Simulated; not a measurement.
Species: BH, charge 0, multiplicity 1. SMILES: [BH]
Coordinates optimised at B3LYP-D3(BJ)/def2-TZVP:
```
B
H 1 1.2331
```
Charge 0, spin multiplicity 1.

Property: vertical triplet-singlet gap (E(triplet) - E(singlet); each state is the SCF solution reached for its spin; for the singlet the Hartree-Fock reference is unstable and T1 is 0.014), in kJ/mol. Frozen core in correlated methods unless marked; unrestricted references for open shells; no spin-orbit coupling. Non-relativistic. CBS(X,Y): correlation extrapolated as X^-3; Hartree-Fock from the larger set.

```tsv
level	program	vertical triplet-singlet gap (kJ/mol)	minus last row
B3LYP/def2-TZVPD	unnamed code	110.6	-19.4
BHLYP/def2-TZVPD	unnamed code	108.7	-21.3
B2PLYP/def2-TZVPD	unnamed code	111.7	-18.3
MP2/CBS(aug-cc-pVTZ,aug-cc-pVQZ)	unnamed code	104.3	-25.7
CCSD/CBS(aug-cc-pVTZ,aug-cc-pVQZ)	unnamed code	128.3	-1.7
CCSD(T)/def2-SVPD	unnamed code	116.4	-13.6
CCSD(T)/CBS(aug-cc-pVTZ,aug-cc-pVQZ)	unnamed code	130.0	0.0
```
